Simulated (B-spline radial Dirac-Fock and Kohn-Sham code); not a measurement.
Photoelectron lines of Zn²⁺ at 180 eV

System: Zn²⁺, [Ar] 3d10.

Model: a relativistic central-field model (Hartree-Slater potential of the initial state, Latter tail, multipole expansion of the photon field, Dirac-Fock thresholds). Program: a B-spline atomic structure program. The asymmetry parameter β is from the dipole term alone. Kinetic energies are from the vacuum level.

The last column is dσ/dΩ = σ/(4π) · [1 + β P₂(cos θ)] at θ = 90° from the polarisation vector of linearly polarised light.

| subshell | electrons | binding (eV) | kinetic (eV) | σ (kb) | β | dσ/dΩ (kb/sr) |
| --- | --- | --- | --- | --- | --- | --- |
| 3s | 2 | 172.2 | 7.77 | 265 | 2.00 | ≈ 0 |
| 3p1/2 | 2 | 122.7 | 57.26 | 228 | 0.46 | 13.9 |
| 3p3/2 | 4 | 119.7 | 60.29 | 507 | 0.52 | 29.9 |
| 3d3/2 | 4 | 37.35 | 142.6 | 1530 | 0.93 | 65.2 |
| 3d5/2 | 6 | 37.02 | 143.0 | ? | ? | ? |

Q: What are σ and β for 3d5/2?

A: σ = 2270 kb, the largest of all subshells and 47 % of the total, and β = 0.94, which gives dσ/dΩ = 95.9 kb/sr.

At such low photon energies correlation between channels can change these cross sections by tens of per cent.

Run: 2.6 s of CPU time on 1 thread of Neoverse-V2 (shared host), peak memory 0.40 GiB.

Values without a named source are computed, but for edge energies of neutral atoms, which are taken from tables.
